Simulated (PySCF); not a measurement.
**Working out the ionisation energy of Sb**

Sb [Kr] 4d10 5s2 5p3 (4S) → Sb⁺ [Kr] 4d10 5s2 5p2 (3P). Computed with PySCF 2.14 in aug-cc-pVTZ-DK3 (8s7p5d2f, 68 functions), with the spin-free X2C one-electron Hamiltonian (Gaussian nucleus). Frozen: [Kr] 4d10. Energies in hartree (1 hartree = 27.21139 eV):

```csv
part,Sb (lower),Sb⁺ (upper)
UHF,-6477.710075,-6477.394768
CCSD correlation,-0.073323,-0.058702
(T),-0.002574,-0.001413
```

Task: What does Hartree-Fock give?

Result: (-6477.394768) − (-6477.710075) = 0.315307 hartree = 8.580 eV.

Task: What do CCSD and CCSD(T) give?

Result: The CCSD correlation energies differ by 0.014621 hartree = 0.398 eV and the triples by 0.001161 hartree = 0.032 eV, so CCSD gives 8.978 eV and CCSD(T) 9.010 eV.

Measured between the centres of the two terms (NIST): 9.124 eV, so CCSD(T) (valence) is off by -0.114 eV.

What remains against the reference includes basis incompleteness, the frozen core and higher excitations.
